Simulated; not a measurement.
Exchange energies: the exact (Fock) value of the Kohn-Sham orbitals and density-functional approximations, in hartree. Species: Hg [Hg]; Rf3+ [Rn] 5f14 7s1; Cu18+ [Ne] 3s1. Calculated with a radial shooting solver on a logarithmic mesh with Libxc functionals: non-relativistic Kohn-Sham, exchange-only B88, spin-polarised, spherical densities, point nucleus. Every spin shell is full or empty, so the densities are truly spherical. Functionals are evaluated on that one density, not self-consistently.

| functional | Hg | Rf3+ | Cu18+ |
|---|---|---|---|
| exact | -345.000 | -527.256 | -46.6337 |
| LDA | -331.99 | -509.59 | -42.896 |
| B88 | -345.32 | -527.64 | -46.558 |
| PBEsol | -338.90 | -518.86 | -44.948 |
| PW91 | -345.26 | -527.55 | -46.471 |
| WC | -342.96 | -524.44 | -45.817 |
| AM05 | -332.66 | -510.40 | -43.388 |
| G96 | -346.70 | -529.89 | -46.645 |
| EV93 | -343.32 | -524.37 | -47.080 |
| APBE | -345.95 | -528.38 | -46.788 |
| revTPSS | -341.98 | -522.71 | -46.301 |
| SCAN | -345.26 | -527.25 | -46.734 |
| r2SCAN | -344.46 | -526.07 | -46.595 |
| MS2 | -342.79 | -523.76 | -46.573 |
| Tao-Mo | -342.21 | -523.01 | -46.427 |

Run times: 3 timed runs behind this took 0.15 to 0.5 s of wall time each, on one thread (processor not recorded).
